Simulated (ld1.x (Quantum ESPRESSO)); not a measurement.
# Building the PAW potential for Nd (BLYP, scalar-relativistic).

Input for ld1.x (Quantum ESPRESSO) 7.5:

```
&input
   title='Nd', zed=60., rel=1, dft='BLYP', iswitch=3,
   config='[Xe] 4f4 5d0 6s1.75 6p0.25',
   nld=4, rlderiv=3.75, eminld=-4.0, emaxld=5.0, deld=0.02
 /
 &inputp
   pseudotype=3, lpaw=.true., tm=.true., lloc=-1, rcloc=1.50,
   nlcc=.true., rcore=1.80,
   which_augfun='PSQ', rmatch_augfun=1.25,
   file_pseudopw='Nd.UPF', file_wfcaegen='ae.wfc', file_wfcncgen='nc.wfc', file_beta='beta', file_chi='chi', file_wfcusgen='us.wfc'
 /
8
6S  1  0   1.75   0.00  2.10  2.85  0.0
6S  1  0   0.00   1.05  2.10  2.85  0.0
5P  2  1   6.00   0.00  2.45  3.35  0.0
6P  3  1   0.25   0.00  2.45  3.35  0.0
5D  3  2   0.00   0.00  2.80  3.45  0.0
5D  3  2   0.00   2.40  2.80  3.45  0.0
4F  4  3   4.00   0.00  1.65  1.90  0.0
4F  4  3   0.00   0.30  1.65  1.90  0.0
 &test
   configts(1)='4f4 5p6 5d0 6s1.75 6p0.25'
 /
```

Command:

```bash
ld1.x < Nd.in > Nd.out
```

Resulting log (shortened: banner, matrices, multipoles, cross overlaps and the repeated all-electron block are left out):

```
[... start of the log left out ...]

     ------------------------ End of All-electron run ------------------------

     --------------------- Generating PAW atomic setup --------------------

      Generating local potential from pseudized AE potential:
      Matching radius rcloc =   1.5000

      Local pseudo, rcloc= 1.500 Estimated cut-off energy=    11.03 Ry

      Computing core charge for nlcc:

       r > 1.81 : true rho core
       r < 1.81 : rho core = a sin(br)/r    a=   1.40  b=   1.47

      Integrated core pseudo-charge :   2.30
      Wfc-us  6S rcutus= 2.874  Estimated cut-off energy=    14.30 Ry
      Wfc-us  6S rcutus= 2.874  Estimated cut-off energy=     6.27 Ry
      Wfc-us  5P rcutus= 3.339  Estimated cut-off energy=     7.92 Ry
      Wfc-us  6P rcutus= 3.339  Estimated cut-off energy=    14.88 Ry
      Wfc-us  5D rcutus= 3.423  Estimated cut-off energy=     9.77 Ry
      Wfc-us  5D rcutus= 3.423  Estimated cut-off energy=    10.11 Ry
      Wfc-us  4F rcutus= 1.879  Estimated cut-off energy=    45.06 Ry
      Wfc-us  4F rcutus= 1.879  Estimated cut-off energy=    59.66 Ry

     Required augmentation: PSQ   radius:    1.250000

     Q pseudized with Bessel functions
     Expected ecutrho=     347.9138 due to l1=  3   l2=  3

 %%%%%%%%%%%%%%%%%%%%%%%%%%%%%%%%%%%%%%%%%%%%%%%%%%%%%%%%%%%%%%%%%%%%%%%%%%%%%%
     Error in routine new_paw_hamiltonian (1):
     negative rho
 %%%%%%%%%%%%%%%%%%%%%%%%%%%%%%%%%%%%%%%%%%%%%%%%%%%%%%%%%%%%%%%%%%%%%%%%%%%%%%

     stopping ...
```

The run stopped because the spherical valence density built from the smooth waves and the augmentation charge turned negative at some radius.

The run took about 0.93 s on one core of a shared server CPU.
